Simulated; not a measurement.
Problem. The astatine ion At4+, configuration [Xe] 4f14 5d10 6s1.5 6p1 7p0.5 (fractional occupations, a model configuration). All-electron calculation, scalar-relativistic Kohn-Sham, SCAN, spin-polarised, spherical densities, finite nucleus; open shells are filled with parallel spins first (spin-orbit coupling, left out, can overturn this in heavy ions); meta-GGA in the generalised Kohn-Sham scheme; Fermi nuclear charge, rms radius 5.5391 fm. Program: a radial shooting solver on a logarithmic mesh with Libxc functionals. Some entries of the table are withheld. Estimate them.

orbital  occ.  eigenvalue (eV)  <1/r> (bohr^-1)  r(max) (bohr)
1s up       1        -96014.57            107.2       0.009300
1s down     1        -96014.50            107.2       0.009300
2s up       1        -17476.89            25.24        0.05428
2s down     1        -17476.85            25.24        0.05428
2p up       3        -14871.43            21.86        0.04555
2p down     3        -14871.38            21.86        0.04555
3s up       1        -4313.378            9.350         0.1531
3s down     1        -4313.343            9.350         0.1531
3p up       3        -3570.431            8.378         0.1540
3p down     3        -3570.387            8.378         0.1540
3d up       5        -2844.476            7.829         0.1258
3d down     5        -2844.424            7.829         0.1258
4s up       1        -1058.428            4.039         0.3434
4s down     1        -1058.384            4.038         0.3435
4p up       3        -814.0551            3.615         0.3633
4p down     3        -814.0150            3.615         0.3633
4d up       5        -540.5378            3.257         0.3683
4d down     5        -540.4710            3.257         0.3683
4f up       7        -242.5041            2.883         0.3280
4f down     7        -242.3960            2.883         0.3280
5s down     1        -235.4164            1.732         0.7364
5s up       1        -235.3462            1.735         0.7362
5p down     3        -165.0800              (1)            (2)
5p up       3        -164.9260              (3)            (4)
5d up       5         -85.5854            1.184         0.9585
5d down     5         -85.3510            1.192         0.9582
6s up       1         -61.3184           0.7149          1.655
6s down   0.5         -59.2542           0.7278          1.637
6p up       1         -45.1262           0.5953          1.966
7p up     0.5              (5)           0.2982          4.193

Solution. 
(1) 5p down <1/r> (bohr^-1): 1.498
(2) 5p down r(max) (bohr): 0.8206
(3) 5p up <1/r> (bohr^-1): 1.499
(4) 5p up r(max) (bohr): 0.8199
(5) 7p up eigenvalue (eV): -21.0192

Timing: the calculation behind this needed 0.41 s on one thread (processor not recorded).
